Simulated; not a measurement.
Results of a calculation; reference values are marked as such.
Problem. Neutral oganesson, [Rn] 5f14 6d10 7s2 7p6. Code: a radial shooting solver on a logarithmic mesh with Libxc functionals. Model: non-relativistic Kohn-Sham, r2SCAN, spin-polarised, spherical densities, point nucleus; meta-GGA in the generalised Kohn-Sham scheme. Every spin shell is full or empty, so the densities are truly spherical. Functionals are evaluated on that one density, not self-consistently. Rank these exchange functionals by their error against the exact value of the orbitals, and give that value: LDA, B88, PBEsol, revPBE, RPBE, PW91, SOGGA, G96, EV93, TPSS, revTPSS, SCAN, MVS.

Solution. Exact: -645.786 hartree. From best to worst, with 100 (|E| - |E exact|)/|E exact| (equal figures are ties): B88 0.00, PW91 -0.01, MVS -0.02, SCAN -0.09, RPBE -0.28, revPBE -0.31, G96 +0.44, TPSS -0.54, EV93 -0.64, revTPSS -0.91, PBEsol -1.58, SOGGA -1.58, LDA -3.23.

The run behind this took 0.34 s (wall time) on one thread (processor not recorded).
